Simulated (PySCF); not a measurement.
Choosing a molecule for a target property.

All species are isolated and taken at one optimised geometry, non-relativistic unless stated; the electronic structure was computed with PySCF and density fitting.

The conformers computed, where there is a choice (atom-mapped SMILES and torsion angles):
- `[CH2:1]=[CH:2][C:3](=[O:4])[O:5][CH2:6][CH3:7]`: C1–C2–C3–O4 0°, C2–C3–O5–C6 180°, C3–O5–C6–C7 180°
- `[CH3:1][CH2:2][CH2:3][CH2:4][PH2+:5][CH3:6]`: C1–C2–C3–C4 -175°, C2–C3–C4–P5 -52°, C3–C4–P5–C6 -164°
- `[CH:1]1=[CH:2][C:3]1=[CH:4][CH:5]1[CH2:6][CH2:7][CH2:8]1`: C3–C4–C5–C6 128°
- `[OH:1][CH2:2][CH:3]=[C:4]=[CH:5][CH2:6][OH:7]`: O1–C2–C3–C4 -5°, C4–C5–C6–O7 -95°, H–O1–C2–C3 53°, H–O7–C6–C5 60°
- `[SiH3:1][O:2][Si@@H:3]([SiH3:4])[SiH2:5][SiH3:6]`: Si1–O2–Si3–Si4 -46°, O2–Si3–Si5–Si6 31°
- `[CH2:1]=[C:2]([CH3:3])[C:4](=[O:5])[O:6][CH3:7]`: C1–C2–C4–O5 4°, C2–C4–O6–C7 179°
- `[CH2:1]=[CH:2][c:3]1[cH:4][c:5]([F:6])[o:7][c:8](=[O:9])[cH:10]1`: C1–C2–C3–C4 0°
- `[CH2:1]=[CH:2][c:3]1[cH:4][cH:5][o:6][c:7]1[C:8](=[O:9])[F:10]`: C1–C2–C3–C4 0°, O6–C7–C8–O9 180°

Task: Wanted: electronic spatial extent ⟨r²⟩ about the centre of nuclear charge between 1100 bohr² and 1200 bohr² (PBE0/def2-SVPD) and static isotropic polarisability below 90 au (PBE0/def2-SVPD), at GFN2-xTB geometries. Which candidate meets both?
A. `C#CC1=CP=CS1`
B. `O=C1OC(=O)C(Cl)=C1Cl`
C. `OCC=C=CCO`
D. `C=CC(=O)OCC`
E. `CCCC[PH2+]C`
F. `[SiH3]O[Si@@H]([SiH3])[SiH2][SiH3]`
G. `C1=CC1=CC1CCC1`

Result: E. Computed values:
```csv
species,electronic spatial extent ⟨r²⟩ about the centre of nuclear charge,static isotropic polarisability
OCC=C=CCO,960 bohr²,73.8 au
C=CC(=O)OCC,994 bohr²,69.8 au
C#CC1=CP=CS1,1025 bohr²,102.0 au
CCCC[PH2+]C,1173 bohr²,79.5 au
C1=CC1=CC1CCC1,1258 bohr²,92.1 au
O=C1OC(=O)C(Cl)=C1Cl,1490 bohr²,83.7 au
[SiH3]O[Si@@H]([SiH3])[SiH2][SiH3],2276 bohr²,149.4 au
```

Task: Wanted: dipole moment above 3.3 D (PBE0/def2-SVPD) and HOMO–LUMO gap below 4.9 eV (PBE0/def2-SVPD), at GFN2-xTB geometries. Which candidate meets both?
A. `O=C1OC(=O)C(Cl)=C1Cl`
B. `C=CC(=O)OCC`
C. `C=CC1=CC(=O)OC(F)=C1`
D. `C=C(C)C(=O)OC`
E. `Cc1cn(C)cn1`
F. `CC1=C[C@@]2(C)C=C[C@@H]12`
G. `C(=C=CCO)CO`

Result: C. Computed values:
```csv
species,dipole moment,HOMO–LUMO gap
CC1=C[C@@]2(C)C=C[C@@H]12,0.39 D,6.39 eV
C=CC(=O)OCC,1.82 D,6.70 eV
C=C(C)C(=O)OC,2.01 D,6.56 eV
C(=C=CCO)CO,2.55 D,7.33 eV
O=C1OC(=O)C(Cl)=C1Cl,2.90 D,5.06 eV
Cc1cn(C)cn1,3.75 D,6.90 eV
C=CC1=CC(=O)OC(F)=C1,5.32 D,4.69 eV
```

Task: Wanted: lowest triplet excitation (Tamm–Dancoff) above 6 eV (TDA PBE0/def2-SVPD) and lowest singlet excitation above 5.5 eV (TDDFT PBE0/def2-SVPD), at GFN2-xTB geometries. Which candidate meets both?
A. `[SiH3]O[Si@@H]([SiH3])[SiH2][SiH3]`
B. `C=C(C)C(=O)OC`
C. `OCC=C=CCO`
D. `C=CC(=O)OCC`
E. `Cc1cn(C)cn1`
F. `O=C1OC(=O)C(Cl)=C1Cl`
G. `CCCC[PH2+]C`

Result: G. Computed values:
```csv
species,lowest triplet excitation (Tamm–Dancoff),lowest singlet excitation
O=C1OC(=O)C(Cl)=C1Cl,2.88 eV,4.00 eV
C=C(C)C(=O)OC,3.69 eV,5.00 eV
C=CC(=O)OCC,3.87 eV,4.86 eV
Cc1cn(C)cn1,4.42 eV,5.86 eV
OCC=C=CCO,4.53 eV,5.63 eV
[SiH3]O[Si@@H]([SiH3])[SiH2][SiH3],4.66 eV,5.35 eV
CCCC[PH2+]C,7.69 eV,7.84 eV
```

Task: Wanted: smallest rotational constant between 0.9 GHz and 1.1 GHz (GFN2-xTB) and HOMO energy above -7.5 eV (PBE0/def2-SVPD), at GFN2-xTB geometries. Which candidate meets both?
A. `C=CC1=C(C(=O)F)OC=C1`
B. `C1=CC1=CC1CCC1`
C. `C=CC(=O)OCC`
D. `C1(C)=C[C@]2(C)[C@H]1C=C2`
E. `CCCC[PH2+]C`
F. `O=C1OC(=O)C(Cl)=C1Cl`
G. `C=C(C)C(=O)OC`

Result: B. Computed values:
```csv
species,smallest rotational constant,HOMO energy
O=C1OC(=O)C(Cl)=C1Cl,0.663 GHz,-8.75 eV
C=CC1=C(C(=O)F)OC=C1,0.755 GHz,-7.30 eV
C1=CC1=CC1CCC1,0.955 GHz,-5.75 eV
CCCC[PH2+]C,1.039 GHz,-13.16 eV
C=CC(=O)OCC,1.188 GHz,-8.09 eV
C=C(C)C(=O)OC,1.471 GHz,-7.79 eV
C1(C)=C[C@]2(C)[C@H]1C=C2,1.522 GHz,-6.60 eV
```

Run times: 12 timed runs behind this (TDDFT PBE0/def2-SVPD; inputs of 9 to 20 atoms) took 24 to 72 s of wall time each (median 36 s), on one thread of various Arm Neoverse processors (where recorded). Some hosts were shared, so the times are rough.
